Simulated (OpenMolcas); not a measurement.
# Pa4+: moving or changing the point charges

Pa4+ among 2 point charges of -1 e arranged as a linear pair (D∞h), 2.26 Å from the ion.
```
   0.0000    0.0000    2.2600  -1.00
   0.0000    0.0000   -2.2600  -1.00
```

```
Program             : OpenMolcas
Method              : CASSCF
Basis               : ANO-RCC-VDZP [8s7p5d3f1g]
Scalar Hamiltonian  : DKH2, point nucleus
Active space        : 1 electron in 7 orbitals (5f)
State averaging     : 2S+1 = 2 odd, 7 roots
Spin-orbit coupling : state interaction with AMFI integrals over the reference wave functions
```

Runs around this geometry, states (labels by Λ). Energies in cm-1 above the lowest state or level, χT in cm3 K/mol.

```tsv
R (Å)	Ground state	First state of that spin	First gap with spin-orbit (degeneracies)	Width of lowest J	χT at 300 K
2.26	2Φ	2Δ 2076	2285 (2, 2)	4342	0.595
2.39	2Φ	2Δ 1813	1985 (2, 2)	3671	0.604
2.65	2Φ	2Δ 1400	1516 (2, 2)	2687	0.623
```

Taking the width of the lowest J multiplet as R^-n, n = -ln(2687 / 4342) / ln(2.65 / 2.26) = 3.0 between the shortest and longest distance.

This is an electrostatic model: the charges have no orbitals. No measured value stands beside these numbers.

Cost: 3 timed runs behind this took 1.5 to 2.4 s of wall time each, on one thread (processor not recorded). Launch command of the longest: `OMP_NUM_THREADS=1 MOLCAS_MEM=2252 MOLCAS_PROJECT=a pymolcas a.inp > a.log`.
